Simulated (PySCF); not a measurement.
Structure problem from calculated spectra and properties.

Formula: C5H9ClSi.

* NMR, other nuclei: isotropic shieldings of nuclei other than C and H, by class: 353 (1 Si), 935 (1 Cl) ppm [GIAO PBE0/pcSseg-1]
* 1H NMR: chemical shifts (computed TMS as zero) by class: 6.10 (2 H), 4.65 (1 H), 3.00 (2 H), 1.78 (2 H), 1.61 (2 H) ppm [GIAO PBE0/pcSseg-1]
* Triplet: lowest triplet excitation (Tamm–Dancoff): 4.44 eV [TDA PBE0/def2-SVPD]
* UV, first state: lowest singlet excitation: 6.41 eV (193 nm, f = 0.004) [TDDFT PBE0/def2-SVPD]
* Rotational structure: rotational constants A, B, C: 4.217, 0.953, 0.847 GHz [GFN2-xTB]
* 13C NMR: chemical shifts (computed TMS as zero) by class: 138.2 (2 C), 31.9 (1 C), 19.1 (2 C) ppm [GIAO PBE0/pcSseg-1]
* Polarisability: 95.0 au [PBE0/def2-SVPD]

Electronic properties: PySCF, gas phase, density fitting. Levels stand in brackets. Geometry: GFN2-xTB, one conformer, isolated molecule. NMR values are class means; diastereotopic atoms form classes of their own.

Q: Propose a structure and show how it fits.

A: Numbering: `[Cl:1][CH2:2][SiH:3]1[CH2:4][CH:5]=[CH:6][CH2:7]1`. Its formula, C5H9ClSi, gives 2 degrees of unsaturation: 1 ring and 1 π bond in the structure found. 5 carbons fall into 3 classes; from least to most shielded: alkene CH carbon [C5/C6] (138.2 ppm, 2 C), sp3 C–Cl carbon [C2] (31.9 ppm), ring sp3 carbon bound to silicon [C4/C7] (19.1 ppm, 2 C). Hydrogen classes from least to most shielded: 2 H on 2 alkene CH carbons, C5/C6 (6.10 ppm), 1 H on an SiH silicon, Si3 (4.65 ppm), 2 H on an sp3 C–Cl carbon, C2 (3.00 ppm), 2 H on 2 like atoms (sp3 carbon bound to silicon), C4/C7 (1.78 ppm), 2 H on 2 like atoms (sp3 carbon bound to silicon), C4/C7 (1.61 ppm). The other shieldings belong to: 353 ppm, SiH silicon [Si3]; 935 ppm, alkyl chlorine [Cl1]. The optimised geometry has point group C1 and is an asymmetric top. Structure: `ClC[SiH]1CC=CC1`. Computed isomers that give other values at the same levels: `CCC1=C[SiH2][C@@H]1Cl` (13C chemical shifts (computed TMS as zero) by class: 183.1 (1 C), 135.2 (1 C), 50.4 (1 C), 29.9 (1 C), 14.3 (1 C) ppm); `C[C@@H]1C=C(Cl)C[SiH2]1` (13C chemical shifts (computed TMS as zero) by class: 145.6 (1 C), 142.7 (1 C), 26.8 (1 C), 23.3 (1 C), 21.5 (1 C) ppm); `Cl[Si@@H]1CC=CCC1` (13C chemical shifts (computed TMS as zero) by class: 137.0 (1 C), 133.2 (1 C), 27.0 (1 C), 19.6 (1 C), 15.4 (1 C) ppm). The assignments are read from this structure; whether some other isomer fits the data as well wasn't checked.

Wall time of the runs with 16 atoms in the input: TDDFT PBE0/def2-SVPD, 24 s; PBE0/pcSseg-1 NMR shielding (4 runs), 18 to 28 s each. They ran on one thread of various Arm Neoverse and Intel Xeon processors. The times give a sense of scale, and aren't a controlled comparison. The hosts were shared, so the times are rough.
